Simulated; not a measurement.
Reaction (redistribution): `C[NH][SnH]([F])[O]C` + `F[SiH](F)S` → `C[NH][SnH2][O]C` + `F[Si](F)(F)S`

Program: an electronic-structure code. Geometries: PBE0-D4/def2-TZVP. ΔE: electronic, gas phase. CCSD(T)/CBS is the MP2 limit (def2-TZVPP, def2-QZVPP) plus CCSD(T) − MP2 in def2-TZVPP, frozen cores. Functionals use def2-TZVPP. def2 core potentials past Kr. For Sn outer-core shells are correlated without core-valence functions, which leaves a few kJ/mol of doubt a bond. One conformer a species, not always the lowest.

`C[NH][SnH]([F])[O]C`:

Z-matrix (Å, degrees):
```
C
N 1 1.454
H 1 1.095 2 109.9
H 1 1.091 2 109.5 3 117.5
H 1 1.098 2 114.3 3 -121.5
Sn 2 1.998 1 120.9 3 -156.3
H 2 1.010 1 112.6 3 62.6
O 6 1.943 2 107.5 1 147.9
F 6 1.922 2 100.7 1 34.4
H 6 1.697 2 125.1 1 -86.5
C 8 1.412 6 120.9 2 -45.0
H 11 1.096 8 111.3 6 -81.4
H 11 1.094 8 108.0 6 159.9
H 11 1.097 8 112.6 6 40.4
```

`F[SiH](F)S`:

Z-matrix (Å, degrees):
```
Si
F 1 1.585
S 1 2.104 2 111.3
F 1 1.585 2 105.3 3 120.8
H 1 1.470 2 109.7 3 -121.2
H 3 1.346 1 93.3 2 58.6
```

`C[NH][SnH2][O]C`:

```xyz
14

C     0.460    0.558    2.014
N    -0.068   -0.538    1.224
Sn   -1.394   -0.203   -0.251
O    -0.317    0.587   -1.692
C     0.817   -0.100   -2.158
H     0.731    1.387    1.356
H    -0.232    0.951    2.772
H     1.378    0.252    2.527
H    -0.244   -1.363    1.778
H    -2.531    1.030    0.056
H    -2.011   -1.724   -0.724
H     1.490   -0.402   -1.345
H     1.371    0.566   -2.827
H     0.550   -1.001   -2.729
```

`F[Si](F)(F)S`:

```xyz
6

F     0.147   -1.019    1.637
Si    0.209   -0.021    0.425
F     1.701    0.083   -0.065
F    -0.183    1.414    0.937
S    -1.083   -0.738   -1.053
H    -0.790    0.282   -1.881
```

(1) Is it downhill or uphill in electronic energy at CCSD(T)/CBS, and by how much? (Estimate.)

(2) What do these levels give: r2SCAN-D4, ωB97X-V, r2SCAN, PBE0, CCSD/def2-TZVPP, HF/def2-QZVPP? (An estimate is asked.)

Largest T1 diagnostic among the species: 0.013.

## Answers

(1) Computed: Downhill: ΔE = -79.7 kJ/mol.

(2) The program gave: r2SCAN-D4 -81.9, ωB97X-V -77.2, r2SCAN -81.6, PBE0 -80.4, CCSD/def2-TZVPP -89.0, HF/def2-QZVPP -86.6 kJ/mol.

From PBE to PBE0 (25 % exact exchange), in def2-TZVPP and without D4, ΔE moves by −9.0 kJ/mol.

Wall-clock times of runs on species here (6 to 14 atoms): PBE0-D4/def2-TZVPP single point (4 runs), 2.4 to 3.7 s each on 2 threads, plus one NVIDIA H100 GPU for 2 of the runs; wB97X-V/def2-TZVPP single point (4 runs), 3 to 9.5 s each on 2 threads, plus one NVIDIA H100 GPU for 2 of the runs; CCSD(T)/def2-TZVPP single point (4 runs), 7.5 s to 1.9 min each on 2 threads, plus one NVIDIA H100 GPU for 2 of the runs; PBE0-D4/def2-TZVP vibrational analysis (2 runs), 78 s to 1.7 min each on 2 threads. The processor was AMD EPYC 7R13 (where recorded). Some hosts and some GPUs were shared, and the program was a development build.
